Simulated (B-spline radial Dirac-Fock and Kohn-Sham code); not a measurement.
What relativity does to the binding energies of Cm⁵⁹⁺

System: the Cm⁵⁹⁺ ion, [Kr] 4d1.

Both columns are ΔSCF binding energies of the configuration average from a radial B-spline solver: non-relativistic Hartree-Fock with a point nucleus, and Dirac-Fock with a finite nucleus and the Coulomb interaction alone, averaged over the two j levels with weights 2j+1.

```
shell  Hartree-Fock (eV)  Dirac-Fock (eV)  shift (eV)  shift (%)
   1s           113788.1         132557.7   +18769.66     +16.50
   2s            22840.4          28106.2    +5265.75     +23.05
   2p            22217.3          24069.7    +1852.42      +8.34
   3s             8238.0           9679.8    +1441.75     +17.50
   3p             7943.2           8525.2     +582.00      +7.33
   3d             7407.0           7417.1      +10.03      +0.14
   4s             4060.9           4575.9     +514.98     +12.68
   4p             3913.4           4134.3     +220.93      +5.65
   4d             3688.2           3715.3      +27.09      +0.73
```

Relativity binds 1s, 2s, 2p, 3s, 3p, 3d, 4s, 4p, 4d more strongly, among those listed most of all 2s in relative terms.

Values without a named source are computed, but for edge energies of neutral atoms, which are taken from tables.
